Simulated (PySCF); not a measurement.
Z-matrix (Å, degrees):
```
C
H 1 1.0839
H 1 1.0839 2 114.67
C 1 1.4653 2 118.86 3 -149.22
O 4 1.1941 1 147.60 2 73.95
C 4 1.4653 5 147.60 1 179.98
H 6 1.0839 4 118.85 5 -73.96
H 6 1.0839 7 114.67 4 -149.22
```
Charge 0, spin multiplicity 1.

Problem. What is the computed HOMO–LUMO gap, LUMO, HOMO, total energy and dipole moment (PBE-D3(BJ)/def2-TZVP // B3LYP-D3(BJ)/def2-TZVP in PySCF)?

Solution. 
| Item | Value |
|---|---|
| HOMO–LUMO gap | 3.42 eV |
| LUMO | -2.09 eV |
| HOMO | -5.51 eV |
| total energy | -191.7334 Ha |
| dipole moment | 0.579 e·Å |
